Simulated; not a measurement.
Reactions of CH₄Br₂Si, SMILES `C[SiH](Br)Br`.

Calculated with an electronic-structure code (gas phase, PBE0-D4/def2-TZVP geometries, no zero-point term in ΔE). CCSD(T)/CBS is the MP2 limit (def2-TZVPP, def2-QZVPP) plus CCSD(T) − MP2 in def2-TZVPP, frozen cores. This one scheme is used for every species, atoms too. Open shells (•) are unrestricted, without spin–orbit coupling. Spin–orbit coupling would lower the free atoms: a little for C, Si; clearly for Br. Elements past krypton have def2 core potentials. Bonds to Br, Sb, Sn are less sure, by a few kJ/mol each and by 10 to 20 or more in all where they break to atoms, as the def2 sets lack core-valence functions. Scalar relativity is left out up to krypton. One conformer a species, not always the lowest.

```tsv
reaction	CCSD/CBS(def2) (kcal/mol)
`C[SiH](Br)Br` + `[OH][SnH]([Br])[Br]` → `Br[SiH](Br)Br` + `[CH3][SnH]([OH])[Br]`	7.9
`C[SiH](Br)Br` → `[SiH3]C(Br)Br`	79.7
`C[SiH](Br)Br` → Br₂ + `C[SiH]`	126.1
`C[SiH](Br)Br` + `Cl[SiH]1CC1` → `C[SiH](Cl)Br` + `Br[SiH]1CC1`	-0.6
`C[SiH](Br)Br` → HBr + `C[Si]Br`	68.8
`C[SiH](Br)Br` + `S[CH2][SbH2]` → `C[CH](S)[SbH2]` + `Br[SiH2]Br`	12.7
`C[SiH](Br)Br` + SiH₄ → `[SiH3][SiH](Br)Br` + CH₄	1.3
`C[SiH](Br)Br` + H₂ → `Br[SiH2]Br` + CH₄	-3.5
`C[SiH](Br)Br` → 2 Br• + C• + 4 H• + Si•	630.9
`C[SiH](Br)Br` + HBr → `Br[SiH](Br)Br` + CH₄	-19.6
```

Give the CCSD(T)/CBS values in the same order. (Best estimate.)

The calculation gave: 7.5, 78.5, 126.6, -0.6, 69.0, 12.3, 1.0, -2.5, 639.6, -19.8 kcal/mol.

Largest T1 diagnostic: 0.013, for `S[CH2][SbH2]`.

Wall-clock times of runs on species here (2 to 11 atoms): PBE0-D4/def2-TZVPP single point (19 runs), 0.05 to 7 s each; MP2/def2-QZVPP single point (13 runs), 9.5 to 39 s each; PBE0-D4/def2-TZVP relaxation (19 runs), 0.15 s to 1.7 min each; CCSD(T)/def2-TZVPP single point (19 runs), 0.1 s to 5.3 min each. They ran on 2 to 4 threads of various AMD EPYC, Arm Neoverse and Intel Xeon processors (where recorded). Some hosts were shared, and the program was a development build.
